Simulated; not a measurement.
Values are calculated unless marked as measured or tabulated.
Dispersion coefficients C6 (hartree bohr^6) between ground-configuration atoms and ions, from the Casimir-Polder integral (3/pi) of alpha_A(iw) alpha_B(iw). Level of theory: scalar-relativistic Kohn-Sham, LDA (Slater exchange, Perdew-Wang correlation), spin-polarised, spherical densities, finite nucleus; open shells are filled with parallel spins first (spin-orbit coupling, left out, can overturn this in heavy ions); Fermi nuclear charge, rms radius of each element as measured or else 0.836 A^(1/3) + 0.57 fm (a radial shooting solver on a logarithmic mesh with Libxc functionals). Response by self-consistent Sternheimer equations with the Hartree and adiabatic LDA kernel, the relativistic mass of each level held fixed and spin-orbit coupling left out. For heavy and open-shell atoms this level of theory can miss by tens of per cent.

| C6 | Bh | Gd+ | Fr | Cl+ | I3+ | S3+ | I | Pa+ |
|---|---|---|---|---|---|---|---|---|
| Bh | 663.9 |  |  |  |  |  |  |  |
| Gd+ | 607.0 | 582.3 |  |  |  |  |  |  |
| Fr | 1459 | 1516 | 4611 |  |  |  |  |  |
| Cl+ | 160.0 | 137.9 | 302.8 | 41.90 |  |  |  |  |
| I3+ | 182.6 | 156.6 | 341.3 | 48.13 | 55.85 |  |  |  |
| S3+ | 92.31 | 79.90 | 176.6 | 23.98 | 27.54 | 13.74 |  |  |
| I | 494.2 | 443.1 | 1032 | 121.8 | 138.9 | 70.17 | 370.8 |  |
| Pa+ | 838.1 | 798.5 | 2046 | 191.3 | 217.0 | 110.8 | 613.7 | 1097 |

Static polarisabilities (bohr^3): Bh ([Rn] 5f14 6d5 7s2) 51.93, Gd+ ([Xe] 4f7 5d1 6s1) 63.95, Fr ([Rn] 7s1) 288.0, Cl+ ([Ne] 3s2 3p4) 8.840, I3+ ([Kr] 4d10 5s2 5p2) 9.848, S3+ ([Ne] 3s2 3p1) 5.228, I ([Kr] 4d10 5s2 5p5) 34.12, Pa+ ([Rn] 5f2 7s2) 82.67. The combination rule 2 Ca Cb / ((alpha_b/alpha_a) Ca + (alpha_a/alpha_b) Cb) gives 797.9 for Gd+-Pa+, against 798.5 from the integral.

Cost: 8 timed runs behind this needed 0.34 to 2.4 s of wall time each (median 1.3 s), on one thread (processor not recorded).
